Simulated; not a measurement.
Consider the ligand exchange at the Si–O bond: `O[SiH](O)CCl` + NH₃ → `N[SiH](O)CCl` + H₂O.

Program: an electronic-structure code. Geometries: PBE0-D4/def2-TZVP. ΔE: electronic, gas phase. CCSD(T)/CBS is the MP2 limit (def2-TZVPP, def2-QZVPP) plus CCSD(T) − MP2 in def2-TZVPP, frozen cores. This one scheme is used for every species. Functionals use def2-TZVPP. B3LYP here is the variant with VWN-RPA as its local correlation; programs differ in this. One conformer a species, not always the lowest.

| level | ΔE (eV) |
| --- | --- |
| r2SCAN-D4 | 0.46 |
| B3LYP | 0.48 |
| CCSD/def2-TZVPP | 0.45 |
| MP2/CBS(def2) | 0.41 |

(1) What does CCSD(T)/CBS give? (Best estimate.)

Largest T1 diagnostic among the species: 0.011.

Answers

(1) Computed: +0.42 eV. The listed levels differ from it by 0.04, 0.06, 0.03, -0.01 eV.

The D4 term adds −0.05 eV with B3LYP and −0.03 eV with PBE0; it sums over pairs of atoms, weighted by their polarisabilities, and B3LYP, whose exchange is more repulsive, gets the larger term. In def2-TZVPP, CCSD(T) changes the Hartree–Fock value by −0.09 eV (the triples alone add −0.01 eV) and MP2 changes it by −0.10 eV.

CCSD(T)/CBS has its own doubt, a few kJ/mol and more with outer-core shells, so smaller differences from it don't rank the levels.

Wall-clock times of runs on species here (3 to 11 atoms): PBE0-D4/def2-TZVPP single point (4 runs), 0.2 to 3.8 s each; CCSD(T)/def2-TZVPP single point (4 runs), 0.3 s to 3.4 min each. They ran on 2 to 4 threads of AMD EPYC 7R13 or Arm Neoverse V1 (where recorded). Some hosts were shared, so the times are rough. The program was a development build.
